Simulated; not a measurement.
Reactions of CH₈O₂Si₂, SMILES `C[Si](O)(O)[SiH3]`.

Calculated with an electronic-structure code (gas phase, PBE0-D4/def2-TZVP geometries, no zero-point term in ΔE). CBS: MP2 limit from def2 TZ/QZ plus the TZ coupled-cluster correction, frozen cores. This one scheme is used for every species. For Br, Ge outer-core shells are correlated without core-valence functions, which leaves a few kJ/mol of doubt a bond. Scalar relativity is left out up to krypton. One conformer a species, not always the lowest.

Q: Order these by ΔE at CCSD(T)/CBS, lowest first. (Best estimate.)
A. `C[Si](O)(O)[SiH3]` + `OBOCF` → `FCOBO[SiH3]` + `C[SiH](O)O`
B. `C[Si](O)(O)[SiH3]` + HCl → `C[Si](O)(O)Cl` + SiH₄
C. `C[Si](O)(O)[SiH3]` + `[SiH3]O[SiH2][GeH3]` → `O[Si](O)([SiH3])O[SiH3]` + `C[SiH2][GeH3]`
D. `C[Si](O)(O)[SiH3]` → `C[SiH2][SiH](O)O`
E. `C[Si](O)(O)[SiH3]` + HBr → `O[Si](O)([SiH3])Br` + CH₄
F. `C[Si](O)(O)[SiH3]` → `C[SiH3]` + `O[Si]O`
G. `C[Si](O)(O)[SiH3]` + H₂S → `C[Si](O)([SiH3])S` + H₂O
H. `C[Si](O)(O)[SiH3]` → `CO[SiH2]O[SiH3]`

A: B (-30.9 kcal/mol), E (-26.9 kcal/mol), A (-23.1 kcal/mol), C (-7.5 kcal/mol), H (-1.3 kcal/mol), D (+3.4 kcal/mol), G (+8.1 kcal/mol), F (+31.3 kcal/mol).

Largest T1 diagnostic: 0.015, for `O[Si]O`.

Wall-clock times of runs on species here: PBE0-D4/def2-TZVP vibrational analysis (17 runs), 0.8 s to 3.6 min each. They ran on 2 to 4 threads of various AMD EPYC, Arm Neoverse and Intel Xeon processors (where recorded). Some shared hosts; development build.
